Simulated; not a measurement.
`C[Si](C)(N)Cl` + PH₃ → `C[Si](C)(P)Cl` + NH₃ at 700 K and 1 bar (ligand exchange at the Si–N bond).

Isolated molecules relaxed with PBE0-D4/def2-TZVP; ΔE leaves out vibrations. CBS: MP2 limit from def2 TZ/QZ plus the TZ coupled-cluster correction, frozen cores. This one scheme is used for every species. Each species was taken in one conformer, which may not be the lowest.

| species | CCSD(T)/CBS energy (Eh) | H − E (kJ/mol) | S (J/(mol·K)) |
| --- | --- | --- | --- |
| `C[Si](C)(N)Cl` | -884.60739 | 361.5 | 508.8 |
| PH₃ | -342.72256 | 91.5 | 248.3 |
| `C[Si](C)(P)Cl` | -1170.80528 | 343.3 | 533.0 |
| NH₃ | -56.50880 | 116.9 | 226.5 |

H − E and S are ideal-gas, rigid-rotor, harmonic terms from PBE0-D4/def2-TZVP, for one conformer and one mirror image of each species. 1 Eh = 2625.50 kJ/mol, R = 8.31446 J/(mol·K).

**Question.** By hand: ΔE, ΔH, ΔS and ΔG.

**Answer.** ΔE = (-1170.80528) + (-56.50880) − (-884.60739) − (-342.72256) = 0.01587 Eh = 41.7 kJ/mol. Δ(H − E) = 343.3 + 116.9 − 361.5 − 91.5 = 7.2, so ΔH = 48.9 kJ/mol. ΔS = 533.0 + 226.5 − 508.8 − 248.3 = 2.4 J/(mol·K). ΔG = 48.9 − 700 × (2.4)/1000 = 47.2 kJ/mol.

**Question.** By hand: the equilibrium constant, and the temperature at which ΔG would vanish if ΔH and ΔS stayed fixed.

**Answer.** log₁₀ K = −ΔG/(RT ln 10) = -3.5. ΔG = 0 at ΔH/ΔS = 20375 K, far beyond where these terms or the molecules hold.

The number of gas molecules stays the same, so ΔS is small and ΔH decides. A doubt of 5 kJ/mol in ΔE shifts log₁₀ K by 0.4 here. Other conformers and mirror images would add mixing entropy, several J/(mol·K) or more a flexible species. These are equilibria of isolated gas molecules and say nothing of rates. Largest T1 diagnostic: 0.013 (customary marks: 0.02 for closed shells, 0.045 for open ones).

Wall-clock times of runs on species here (4 to 13 atoms): PBE0-D4/def2-TZVP relaxation (4 runs), 2.4 to 35 s each; PBE0-D4/def2-TZVP vibrational analysis (4 runs), 7.5 s to 4.1 min each. They ran on 2 to 4 threads of various AMD EPYC, Arm Neoverse and Intel Xeon processors (where recorded). Some hosts were shared with other jobs. The program was a development build.
